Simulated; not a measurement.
Problem. The meitnerium ion Mt7+ is in [Rn] 5f14 6d2. Calculated with a radial shooting solver on a logarithmic mesh with Libxc functionals: scalar-relativistic Kohn-Sham, PBE, spin-polarised, spherical densities, finite nucleus; Fermi nuclear charge, rms radius of each element as measured or else 0.836 A^(1/3) + 0.57 fm. Open shells are filled with parallel spins first. One electron is removed from 6d, 6s, 5f, 6p in turn, with full relaxation. Which removal costs least, and what does each cost?

Solution. 6d 94.099 eV; 6p 145.55 eV; 5f 151.96 eV; 6s 210.92 eV. The 6d electron leaves first.

Time and hardware: 5 timed runs behind this took 0.33 to 0.39 s of wall time each (median 0.36 s), on one thread (processor not recorded).
